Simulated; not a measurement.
All-electron atom: Fm LXXX in [Ar] 3d3 (the NIST ground configuration). Method: Dirac Kohn-Sham, PBE, spin-unpolarised, spherical densities, finite nucleus; open shells fill j = l - 1/2 first; Fermi nuclear charge, rms radius 5.89 fm (estimated from 0.836 A^(1/3) + 0.57 fm); computed with a radial shooting solver on a logarithmic mesh with Libxc functionals.

Normalised radial functions P(r) = r R(r) (large component), r in bohr:

r	3s1/2
0.0006898	0.6081
0.0008561	0.6912
0.001063	0.7810
0.001319	0.8758
0.001637	0.9730
0.002031	1.0682
0.002501	1.1521
0.003104	1.2220
0.003852	1.2620
0.004781	1.2561
0.005934	1.1848
0.007364	1.0265
0.00914	0.7611
0.01125	0.3926
0.01397	-0.1033
0.01733	-0.6816
0.02151	-1.2664
0.0267	-1.7320
0.03314	-1.9126
0.04113	-1.6433
0.05063	-0.8762
0.06284	0.3684
0.07799	1.7662
0.0968	2.8468
0.1201	3.1931
0.1491	2.7177
0.1851	1.7595
0.2278	0.8695
0.2828	0.2954
0.3509	0.0655
0.4356	0.0086

3s1/2: eigenvalue -13090.6 eV, 2 radial nodes at r = 0.0134, 0.0593 bohr, <r> = 0.124 bohr, 90 % of the charge inside 0.183 bohr.

Timing: the run behind this needed 0.07 s (wall time) on one thread (processor not recorded).
